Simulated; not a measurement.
Results of a calculation; reference values are marked as such.
The curium ion Cm+, configuration [Rn] 5f6.5 6d1 7s1 7p0.5 (fractional occupations, a model configuration). Code: a radial shooting solver on a logarithmic mesh with Libxc functionals. Model: scalar-relativistic Kohn-Sham, PBE, spin-polarised, spherical densities, finite nucleus; open shells are filled with parallel spins first (spin-orbit coupling, left out, can overturn this in heavy ions); Fermi nuclear charge, rms radius 5.8153 fm.

Radial electron density D(r) = 4 pi r^2 rho(r):

r (bohr)  D(r) (e/bohr)  spin D(r)
0.001635          49.43    0.00124
0.002269          69.76    0.00167
0.003125          93.15    0.00208
0.004338          117.4    0.00232
0.005974          135.2    0.00213
0.008294          140.5    0.00130
0.01142           132.1   0.000124
0.01586           122.8  -0.000324
0.02201           136.6    0.00142
0.03031           173.5    0.00447
0.04208           190.4    0.00639
0.05794           162.3     0.0202
0.08044           157.4      0.114
0.1108            185.5      0.426
0.1538            143.5       1.12
0.2135            119.3       1.71
0.294             133.4      0.972
0.4081            73.54   -0.00227
0.562             46.04       2.17
0.7801            36.71       5.92
1.074             20.01       6.14
1.491             11.35       3.44
2.07              4.654       1.51
2.851             1.518      0.973
3.958            0.5941      0.563
5.451            0.1729      0.172
7.566           0.02368     0.0237
10.42          0.001175    0.00118

D(r) has 4 maxima, at r = 0.00784, 0.0398, 0.112, 0.274 bohr, and minima at 0.0161, 0.0702, 0.195 bohr, inside which lie 1.82, 10.78, 30.14 electrons.

The run behind this needed 0.41 s of wall time on one thread (processor not recorded).
